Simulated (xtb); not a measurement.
C5H10O, SMILES C=COC(C)C. All values are semi-empirical tight-binding results from xtb (GFN2-xTB unless named), good for trends rather than for accurate numbers. Geometry: GFN2-xTB. Other conformers were not sampled.

```json
{
 "orbital_gap": "5.08 eV",
 "dipole_moment": "1.82 D",
 "zero_point_energy": "86.5 kcal/mol",
 "G − E(el) at 298.15 K (modified RRHO)": "66.7 kcal/mol",
 "static polarisability (D4 model)": "67.5 bohr³",
 "solvation energy, GFN2-xTB/ALPB(water)": "-1.5 kcal/mol",
 "solvation energy, GFN2-xTB/ALPB(chcl3)": "-6.0 kcal/mol"
}
```

Computed IR lines (harmonic; lines under 4 % of the strongest left out, lines within 3 cm⁻¹ merged):
ν (cm⁻¹): 816 (w), 1001 (w), 1010 (m), 1139 (w), 1156 (vs), 1168 (w), 1202 (vs), 1303 (m), 1314 (w), 1334 (w), 1381 (m), 1394 (w), 1407 (w), 1704 (vs), 2837 (m), 2992 (m), 3034 (m), 3044 (w), 3051 (s), 3054 (m), 3172 (m) (against the strongest line: vs over 80 %, s over 45 %, m over 15 %, w over 4 %, vw less)
